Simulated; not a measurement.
Computed with an electronic-structure code on PBE0-D4/def2-TZVP structures; ΔE is electronic, products minus reactants. CCSD(T)/CBS adds triple-zeta CCSD(T) − MP2 to the extrapolated MP2 energy (def2 sets, frozen cores). This one scheme is used for every species. DFT in def2-TZVPP. B3LYP here is the variant with VWN-RPA as its local correlation; programs differ in this. HSE06 is defined as in plane-wave codes. One conformer a species, not always the lowest.

Reaction (ligand exchange at the Si–C bond): `C=C[SiH](Cl)Cl` + NH₃ → `N[SiH](Cl)Cl` + ethylene

| level | ΔE (kcal/mol) | difference from CCSD(T)/CBS |
| --- | --- | --- |
| LDA (SPW92) | -13.1 | -0.1 |
| r2SCAN-D4 | -13.3 | -0.3 |
| r2SCANh-D4 | -13.4 | -0.4 |
| BHLYP-D4 | -14.2 | -1.2 |
| B2PLYP | -13.8 | -0.8 |
| B3LYP | -14.2 | -1.2 |
| HSE06 | -12.9 | 0.1 |
| CAM-B3LYP | -15.0 | -2.0 |
| MP2/def2-SVP | -12.9 | 0.1 |
| CCSD(T)/def2-SVP | -12.9 | 0.1 |
| CCSD(T)/CBS | -13.0 | 0 |

Largest T1 diagnostic among the species: 0.011.

The D4 term adds +0.9 kcal/mol with B3LYP and +0.6 kcal/mol with PBE0; it sums over pairs of atoms, weighted by their polarisabilities, and B3LYP, whose exchange is more repulsive, gets the larger term. From PBE to PBE0 (25 % exact exchange), in def2-TZVPP and without D4, ΔE moves by −0.8 kcal/mol. Leaving LDA and LC-ωPBE aside and taking each functional with its dispersion term where it has one, the values, not all of them listed here, spread over 3.0 kcal/mol, from CAM-B3LYP-D4 to revPBE-D4. LDA lies −0.9 kcal/mol from PBE without D4.

CCSD(T)/CBS has its own doubt, a few kJ/mol and more with outer-core shells, so smaller differences from it don't rank the levels.

Wall-clock times of runs on species here (4 to 9 atoms): revPBE-D4/def2-TZVPP single point (4 runs), 0.45 to 1.8 s each; PBE-D4/def2-TZVPP single point (4 runs), 0.65 to 2.3 s each; r2SCAN-D4/def2-TZVPP single point (4 runs), 1.1 to 4.1 s each; PBE0-D4/def2-TZVP vibrational analysis (4 runs), 7.5 to 90 s each. They ran on 2 to 4 threads of AMD EPYC 7R13 or AMD EPYC 9R45. The hosts were shared with other jobs. The program was a development build.
